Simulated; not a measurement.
Reactions of CH4OSi, SMILES `C[Si]O`.

Gas-phase electronic energies from the program, PBE0-D4/def2-TZVP geometries. CBS: MP2 limit from def2 TZ/QZ plus the TZ coupled-cluster correction, frozen cores. This one scheme is used for every species. def2 core potentials past Kr. For Ga, Sn outer-core shells are correlated without core-valence functions, which leaves a few kJ/mol of doubt a bond. Scalar relativity is left out up to krypton. One conformer a species, not always the lowest.

Q: Order these by ΔE at CCSD(T)/CBS, lowest first. (Best estimate.)
A. `C[Si]O` + `C[O][Sn][CH3]` → `CO[Si]O` + `[CH3][Sn][CH3]`
B. `C[Si]O` + CH₃OH → `CO[Si]O` + CH₄
C. `C[Si]O` + `[F][Al]([SiH3])[SH]` → `C[S][Al]([F])[SiH3]` + `O[SiH]`
D. `C[Si]O` + `CC(C)CF` → `C[Si]F` + `CC(C)CO`
E. `C[Si]O` + `C[N](C)[Ga]([NH2])[NH2]` → `C[Si]N(C)C` + `[NH2][Ga]([NH2])[OH]`
F. `C[Si]O` + `OCS[SiH3]` → `COCS[SiH3]` + `O[SiH]`

A: B (-1.73 eV), A (-0.68 eV), D (-0.29 eV), E (-0.14 eV), C (+0.71 eV), F (+0.84 eV).

Largest T1 diagnostic: 0.017, for `C[O][Sn][CH3]`.

Wall times of runs on species here: PBE0-D4/def2-TZVP vibrational analysis (14 runs), 1.7 s to 4.1 min each. They ran on 2 to 4 threads of various AMD EPYC and Arm Neoverse processors (where recorded), plus one NVIDIA H100 GPU for 2 of the runs. Some shared hosts and GPUs; development build.
